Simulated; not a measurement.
Geometry (Å), basis def2-TZVPD:
```xyz
3

B     -0.21756    -0.02968    -0.05444
H      0.43587    -0.51872     0.89116
H      0.65193     0.66713    -0.61899
```

Output of a run of the program:

```
WARN dft: RAYON_NUM_THREADS=1 ignored (pool sized by the plan → 1); use --threads N
Functional definition: HSE06
integrals: 0.00 GiB planned
267 factors; their error is unknown
integrals: 0.04 GiB planned
62 factors; integrals over basis functions are off by at most 4.3e-6 eV
mean field: 0.09 GiB planned
mean field evaluation 1: about -704.4516 eV, gradient 4.7e0 eV
mean field evaluation 2: about -704.5336 eV, gradient 1.2e0 eV
mean field evaluation 4: about -704.5415 eV, gradient 9.5e-2 eV
mean field evaluation 8: about -704.5366 eV, gradient 2.3e-3 eV
mean field -704.53656078 eV, -25.8912410567 hartree, gradient 3.5e-5 eV, S^2 0.000000; 0 other end points of the search recorded, 0 dependent functions left out
the calculation of the forces begins
reference -704.53660520 eV, -25.8912426892 hartree; 4, 4 occupied and 51, 51 virtual orbitals, 267 factors
Total energy: -704.53660520 eV, -25.8912426892 hartree
Atom 0 at    -0.217562    -0.029682    -0.054435 Å, force     0.058247     0.007947     0.014574 eV/Å
Atom 1 at     0.435874    -0.518724     0.891163 Å, force    -0.029750    -0.007413    -0.002907 eV/Å
Atom 2 at     0.651934     0.667135    -0.618987 Å, force    -0.028497    -0.000534    -0.011667 eV/Å
Dipole moment:     0.666584     0.090943     0.166783 e Å
```

Problem. Write an input that produces this run.

Solution. This is not unique; one that fits is 
Input:
```yaml
crystal:
  periodic: [false, false, false]
  atoms:
    - {symbol: B, position_ang: [-0.21756151, -0.02968215, -0.05443514]}
    - {symbol: H, position_ang: [0.43587359, -0.51872381, 0.89116301]}
    - {symbol: H, position_ang: [0.65193396, 0.66713454, -0.61898733]}
basis:
  gaussian:
    orbitals: def2-TZVPD
hamiltonian:
  xc: {name: HSE06}
total_charge: -1
output: {forces: true}
```
